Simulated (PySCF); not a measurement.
Structure with atom numbers: `[cH:1]1[cH:2][cH:3][c:4]2[s:5][n:6][cH:7][c:8]2[cH:9]1`. Hydrogens are named by the atom that carries them.

Geometry: PBE0-D3(BJ)/def2-SVP; GIAO shifts from PySCF 2.14, gas phase, non-relativistic, averaged over equivalent atoms.

At PBE0/pcSseg-1 (185 basis functions, 16 s wall time on 1 thread of an x86-64 server CPU, shared host):
```csv
atoms,δ (ppm)
C4,159.4
C7,158.6
C8,139.2
C2,132.5
C9,129.7
C1,129.6
C3,124.7
S5,363.6
N6,355.5
H(C7),8.83
H(C9),8.17
H(C3),8.05
H(C2),7.60
H(C1),7.55
```

Scale: 13C (σ = 184.41 ppm) and 1H (σ = 31.27 ppm) vs TMS; CS2 for 33S (σ = 495.66 ppm); 15N (σ = 265.67 ppm) against NH3 (reference shieldings calculated alike).

**Question.** Estimate the result of repeating the calculation with B97-2/pcSseg-1.

**Answer.** 
```tsv
atoms	δ at B97-2/pcSseg-1	change
C4	156.1	-3.3
C7	155.3	-3.3
C8	136.3	-2.9
C2	129.4	-3.1
C9	126.7	-3.0
C1	126.6	-3.0
C3	122.0	-2.7
S5	361.4	-2.2
N6	346.0	-9.5
H(C7)	8.78	-0.05
H(C9)	8.09	-0.08
H(C3)	7.97	-0.08
H(C2)	7.52	-0.08
H(C1)	7.47	-0.08
```

References, each an isolated molecule treated in the same way: TMS for 13C (σref 183.69) and 1H (σref 31.38); CS2 for 33S (σref 499.83); 15N (σref 262.91) vs NH3.

The largest change is at N6 (pyridine-type nitrogen of an azole). Cost: 185 basis functions, 15 s wall time on 1 thread of an x86-64 server CPU, shared host. The order of the carbon signals is the same at both levels.

Experimental scales use liquid or dissolved standards, which lie at an offset from isolated NH3 (liquid NH3: subtract about 20 ppm). Unscaled 15N shifts of sp2 nitrogen come out 20 to 40 ppm too high even then.
